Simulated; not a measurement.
C₃H₆BFO. The species carries charge 0 and has multiplicity 1. The bonds changed during the relaxation, so this is another structure than the one it started from.

```xyz
12

B     0.565   -0.214   -1.672
C     0.095   -0.389   -0.194
O     1.591   -0.142   -0.386
C    -0.493    0.684    0.605
C    -1.296    0.495    1.640
F    -1.602   -0.726    2.097
H     0.490    0.865   -2.180
H     0.768   -1.195   -2.329
H    -0.058   -1.383    0.214
H     2.053   -0.982   -0.289
H    -0.317    1.708    0.297
H    -1.794    1.278    2.198
```

Problem. What are the harmonic wavenumbers in cm⁻¹ at PBE0-D4/def2-TZVP (finite differences of forces, unscaled)? (Best estimate.)

Solution. The program gave: 70, 174, 249, 315, 457, 534, 644, 702, 729, 772, 821, 908, 950, 984, 1016, 1041, 1075, 1178, 1214, 1242, 1262, 1336, 1436, 1747, 2566, 2655, 3170, 3203, 3230, 3843.

Problem. Is this a minimum?

Solution. Yes, all 30 modes are real.

Problem. Give the ideal-gas thermochemistry at 298.15 K and 1 bar (rigid rotor, harmonic oscillator; point group C1, symmetry number 1).

Solution. Zero-point energy 236.4 kJ/mol; H(298) − E = 255.7 kJ/mol; entropy 331.3 J/(mol·K), of which translation 164.7, rotation 111.7, vibration 54.9; G(298) − E = 156.9 kJ/mol. Modes under 100 cm⁻¹ are hindered rotations or soft bends, so the harmonic entropy is rough.

Problem. Rotational constants (cm⁻¹)?

Solution. 0.3217, 0.06192, 0.06002.

Wall times of runs on this molecule (12 atoms): PBE0-D4/def2-TZVP relaxation, 41 s; PBE0-D4/def2-TZVP vibrational analysis, 2.4 min. They ran on 4 threads of Arm Neoverse V2. The hosts were shared, and the program was a development build.
